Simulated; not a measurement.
Results of a calculation; reference values are marked as such.
Br4+, configuration [Ar] 3d10 4s1 4p1 5s1 (not the ground configuration). Level of theory: scalar-relativistic Kohn-Sham, LDA (Slater exchange, Perdew-Wang correlation), spin-polarised, spherical densities, point nucleus; open shells are filled with parallel spins first (a radial shooting solver on a logarithmic mesh with Libxc functionals).

Local quantities along the radius. ELF = 1/(1 + alpha^2) is the electron localisation function; alpha = (tau - tau_W)/tau_unif compares the Pauli kinetic energy density with that of the uniform gas (summed over spins); r v_xc is r times the local exchange-correlation potential of spin up (hartree bohr); s = |grad rho|/(2 (3 pi^2)^(1/3) rho^(4/3)) is the reduced gradient; -r V(r) is the screened charge that the Kohn-Sham potential of spin up presents (atomic units). tau is taken from the large components.

r (bohr)    ELF    alpha    r v_xc       s  -r V(r)
0.00165   1.000  0.01932  -0.05206  0.5596    34.76
0.001905  1.000  0.01939  -0.05958  0.5371    34.72
0.002183  1.000  0.01956  -0.06761  0.5193    34.68
0.002521  1.000  0.01988  -0.07723  0.5038    34.63
0.002888  1.000  0.02033  -0.08747  0.4919    34.58
0.003336  1.000  0.02097  -0.09965  0.4820    34.51
0.003821  1.000  0.02177   -0.1125  0.4752    34.44
0.004413  0.999  0.02287   -0.1278  0.4703    34.35
0.005056  0.999  0.02418   -0.1438  0.4679    34.26
0.005839  0.999  0.02596   -0.1626  0.4677    34.14
0.00669   0.999  0.02809   -0.1821  0.4698    34.02
0.007726  0.999  0.03099   -0.2047  0.4744    33.86
0.008852  0.999  0.03452   -0.2278  0.4811    33.70
0.01014   0.998  0.03911   -0.2525  0.4904    33.51
0.01171   0.998  0.04557   -0.2804  0.5033    33.28
0.01342   0.997  0.05384   -0.3080  0.5187    33.04
0.0155    0.996  0.06595   -0.3381  0.5389    32.75
0.01775   0.993  0.08216   -0.3668  0.5619    32.44
0.0205    0.989   0.1072   -0.3968  0.5909    32.07
0.02349   0.980   0.1425   -0.4240  0.6228    31.68
0.02713   0.962   0.1999   -0.4505  0.6606    31.22
0.03108   0.925   0.2850   -0.4728  0.6981    30.74
0.0359    0.846   0.4271   -0.4928  0.7344    30.17
0.04113   0.714   0.6334   -0.5087  0.7551    29.58
0.0475    0.530   0.9408   -0.5239  0.7450    28.90
0.05441   0.382    1.273   -0.5397  0.6863    28.19
0.06234   0.305    1.511   -0.5615  0.5763    27.42
0.072     0.309    1.497   -0.5955  0.4363    26.54
0.08249   0.390    1.250   -0.6396  0.3340    25.64
0.09526   0.536   0.9300   -0.6961  0.2904    24.62
0.1091    0.672   0.6994   -0.7522  0.3056    23.60
0.126     0.761   0.5602   -0.8058  0.3613    22.45
0.1444    0.788   0.5184   -0.8436  0.4361    21.31
0.1668    0.752   0.5741   -0.8645  0.5266    20.05
0.1911    0.632   0.7627   -0.8661  0.6033    18.83
0.2207    0.423    1.167   -0.8572  0.6276    17.50
0.2528    0.276    1.618   -0.8570  0.5368    16.22
0.2896    0.262    1.680   -0.8856  0.3598    14.93
0.3345    0.389    1.253   -0.9521  0.2291    13.58
0.3832    0.578   0.8543    -1.031  0.2218    12.31
0.4426    0.719   0.6254    -1.104  0.2900    11.02
0.5071    0.772   0.5433    -1.143  0.3866    9.893
0.5856    0.768   0.5495    -1.143  0.5101    8.836
0.6709    0.710   0.6389    -1.105  0.6478    7.991
0.7748    0.577   0.8571    -1.036  0.8146    7.261
0.8877    0.399    1.226   -0.9613  0.9702    6.713
1.025     0.262    1.677   -0.8974   1.073    6.265
1.175     0.249    1.736   -0.8617   1.078    5.943
1.356     0.347    1.373   -0.8370   1.081    5.674
1.554     0.407    1.208   -0.8054   1.193    5.454
1.78      0.274    1.626   -0.7586   1.364    5.253
2.056     0.115    2.780   -0.7081   1.357    5.068
2.356     0.096    3.076   -0.6870   1.044    4.939
2.721     0.247    1.745   -0.6949  0.8760    4.852
3.117     0.645   0.7416   -0.6967   1.139    4.785
3.6       0.917   0.3017   -0.6588   1.793    4.699
4.124     0.978   0.1488   -0.5772   2.858    4.593
4.763     0.993  0.08549   -0.4553   4.917    4.460
5.457     0.996  0.06125   -0.3289   8.807    4.330
6.302     0.997  0.05255   -0.2071   18.03    4.207
7.22      0.997  0.05473   -0.1180   39.76    4.118

On this mesh the ELF has minima near r = 0.062, 0.29, 1.2, 2.4 bohr, which separate the shells, and maxima near 0.14 (0.79), 0.51 (0.77), 1.6 (0.41).

Cost: the calculation behind this took 0.23 s of wall time on one thread (processor not recorded).
